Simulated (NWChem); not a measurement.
```tsv
	SMILES	formula	geometry optimised at
A	Cl[Te]O	HTeOCl	PBE0/def2-SVP
B	C[O][Au]<-[NH3]	CH6AuNO	PBE-D3(BJ)/def2-SVP
C	[OH][InH][Cl]	InH2OCl	PBE0/def2-SVP
D	[NH2][InH][F]	InNH3F	PBE0/def2-SVP
```

Question: Rank by dipole moment, lowest first, as NWChem gives it at PBE/def2-SVP; def2 core potentials past Kr. Flexible species stand in one conformer each, which need not be the lowest.

Answer: A (2.23 D), D (3.10 D), C (3.48 D), B (7.17 D)
